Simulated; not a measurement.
Two isomers of CH7AlGeSi: A = `[CH2]1[AlH][GeH2][SiH2]1`, B = `C[SiH]1[AlH][GeH2]1`.

Isolated molecules relaxed with PBE0-D4/def2-TZVP; ΔE leaves out vibrations. CCSD(T)/CBS is the MP2 limit (def2-TZVPP, def2-QZVPP) plus CCSD(T) − MP2 in def2-TZVPP, frozen cores. Functionals use def2-TZVPP. B3LYP here is the variant with VWN-RPA as its local correlation; programs differ in this. For Ge outer-core shells are correlated without core-valence functions, which leaves a few kJ/mol of doubt a bond. Scalar relativity is left out up to krypton.

Q: Which is lower in electronic energy at CCSD(T)/CBS, and by how much? (Estimate.)

A: The calculation gave: A, by 19.7 kcal/mol.

Q: Give E(B) − E(A) in kcal/mol with ωB97M-V, CCSD(T)/def2-TZVPP, CCSD/def2-TZVPP, HF/def2-TZVPP, B3LYP-D4, MP2/def2-TZVPP, r2SCAN-D4. (Estimate.)

A: Computed: ωB97M-V 21.1, CCSD(T)/def2-TZVPP 19.5, CCSD/def2-TZVPP 20.1, HF/def2-TZVPP 21.3, B3LYP-D4 19.0, MP2/def2-TZVPP 21.2, r2SCAN-D4 17.8. None reverses the order clearly.

Largest T1 diagnostic: 0.013.

The D4 term adds +1.2 kcal/mol with B3LYP and +0.6 kcal/mol with PBE0; it sums over pairs of atoms, weighted by their polarisabilities, and B3LYP, whose exchange is more repulsive, gets the larger term. From PBE to PBE0 (25 % exact exchange), in def2-TZVPP and without D4, E(B) − E(A) moves by +1.9 kcal/mol.

Wall-clock times of runs on species here (11 atoms): PBE0-D4/def2-TZVPP single point (2 runs), 3.9 to 6.5 s each; B97M-V/def2-TZVPP single point, 15 s; MP2/def2-QZVPP single point (2 runs), 27 to 37 s each; PBE0-D4/def2-TZVP vibrational analysis, 3.4 min. They ran on 4 threads of Arm Neoverse V1. The hosts were shared with other jobs. The program was a development build.
